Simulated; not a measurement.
Reactions of `C=C[SiH](Cl)Cl`.

Computed with an electronic-structure code on PBE0-D4/def2-TZVP structures; ΔE is electronic, products minus reactants. CCSD(T)/CBS is the MP2 limit (def2-TZVPP, def2-QZVPP) plus CCSD(T) − MP2 in def2-TZVPP, frozen cores. This one scheme is used for every species, atoms too. Functionals use def2-TZVPP. No spin–orbit coupling; open shells (•) take unrestricted orbitals. Spin–orbit coupling would lower the free atoms: a little for C, Cl, Si. For Ga outer-core shells are correlated without core-valence functions, so the limit isn't a true one: a few kJ/mol of doubt a bond, and 10 to 20 or more in all where bonds break to atoms. Scalar relativity is left out up to krypton. One conformer a species, not always the lowest.

| reaction | CCSD(T)/CBS(def2) (kJ/mol) |
| --- | --- |
| `C=C[SiH](Cl)Cl` → Cl• + `C=C[SiH]Cl`• | 480 |
| `C=C[SiH](Cl)Cl` + `FB1OC=CO1` → `C=C[Si](F)(Cl)Cl` + `B1OC=CO1` | -29 |
| `C=C[SiH](Cl)Cl` + CH₃OH → `CO[SiH](Cl)Cl` + `C=C` | -105 |
| `C=C[SiH](Cl)Cl` → `C=CCl` + `[SiH]Cl` | 361 |
| `C=C[SiH](Cl)Cl` + HCl → `Cl[SiH](Cl)Cl` + `C=C` | ? |
| `C=C[SiH](Cl)Cl` → `Cl[C@@H]1[SiH2][C@H]1Cl` | ? |
| `C=C[SiH](Cl)Cl` + `[OH][Ga]([F])[Cl]` → `C=C[Si](O)(Cl)Cl` + `[F][GaH][Cl]` | -65 |
| `C=C[SiH](Cl)Cl` → 2 C• + 2 Cl• + 4 H• + Si• | 3381 |
| `C=C[SiH](Cl)Cl` + `O[SiH](O)C[SiH](F)F` → `O[SiH](O)C[SiH](Cl)Cl` + `C=C[SiH](F)F` | -3 |
| `C=C[SiH](Cl)Cl` + `C1=CN1` → `C=CN1C=C1` + `Cl[SiH2]Cl` | ? |

Problem. Fill in the missing values. (An estimate is asked.)

Solution. The calculation gave: `C=C[SiH](Cl)Cl` + HCl → `Cl[SiH](Cl)Cl` + `C=C`: -84.2 kJ/mol; `C=C[SiH](Cl)Cl` → `Cl[C@@H]1[SiH2][C@H]1Cl`: +377.6 kJ/mol; `C=C[SiH](Cl)Cl` + `C1=CN1` → `C=CN1C=C1` + `Cl[SiH2]Cl`: +51.1 kJ/mol.

Largest T1 diagnostic: 0.026, for `C=C[SiH]Cl`•, so its coupled-cluster energy is less sure.

Wall-clock times of runs on species here (2 to 13 atoms): PBE0-D4/def2-TZVPP single point (22 runs), 0.2 to 13 s each on 2 to 4 threads, plus one NVIDIA H100 GPU for 3 of the runs; PBE0-D4/def2-TZVP vibrational analysis (19 runs), 1.5 s to 3.5 min each on 2 to 4 threads, plus one NVIDIA H100 GPU for one of the runs. They ran on various AMD EPYC, Arm Neoverse and Intel Xeon processors (where recorded). Some hosts and some GPUs were shared, so the times are rough. The program was a development build.
